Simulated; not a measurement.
Results of a calculation; reference values are marked as such.
All-electron atom: the berkelium ion Bk17+ in [Hg] (the NIST ground configuration).

Code: a radial shooting solver on a logarithmic mesh with Libxc functionals. Model: scalar-relativistic Kohn-Sham, PBE, spin-unpolarised, spherical densities, point nucleus.

Energy parts (hartree):
| part | energy |
|---|---|
| total | -31993.8119 |
| kinetic | 38666.4398 |
| electron-nucleus | -80923.0528 |
| Hartree | 10769.4225 |
| exchange-correlation | -506.6213 |

Orbitals (lengths in bohr, moments of r in powers of bohr; r(90%) holds 90 % of the orbital's charge):
| orbital | occ. | eigenvalue (hartree) | <1/r> | r(90%) |
|---|---|---|---|---|
| 1s | 2 | -4877.260 | 136.2 | 0.0234 |
| 2s | 2 | -941.1157 | 32.08 | 0.0827 |
| 2p | 6 | -767.4941 | 25.86 | 0.0819 |
| 3s | 2 | -251.0828 | 11.75 | 0.200 |
| 3p | 6 | -203.5337 | 10.02 | 0.212 |
| 3d | 10 | -165.9194 | 9.237 | 0.200 |
| 4s | 2 | -75.13884 | 5.149 | 0.419 |
| 4p | 6 | -59.63019 | 4.457 | 0.459 |
| 4d | 10 | -45.30139 | 4.027 | 0.485 |
| 4f | 14 | -30.57367 | 3.693 | 0.491 |
| 5s | 2 | -26.35740 | 2.396 | 0.832 |
| 5p | 6 | -21.29759 | 2.072 | 0.933 |
| 5d | 10 | -16.23854 | 1.795 | 1.06 |
| 6s | 2 | -12.33100 | 1.235 | 1.53 |

The highest occupied level is 6s at -335.54 eV. The density falls to 0.001 e/bohr^3 at r = 2.09 bohr. For comparison, the ionisation energy in NIST's Atomic Spectra Database is 339 eV (theoretical). In exact Kohn-Sham theory the highest level is minus the ionisation energy, but local and semilocal functionals leave it too shallow, through self-interaction and a potential that decays too fast; potentials with the right tail come closer.

Beside tabulated values, note that scalar-relativistic runs lack spin-orbit coupling.

Run time: the calculation behind this needed 0.16 s of wall time on one thread (processor not recorded).
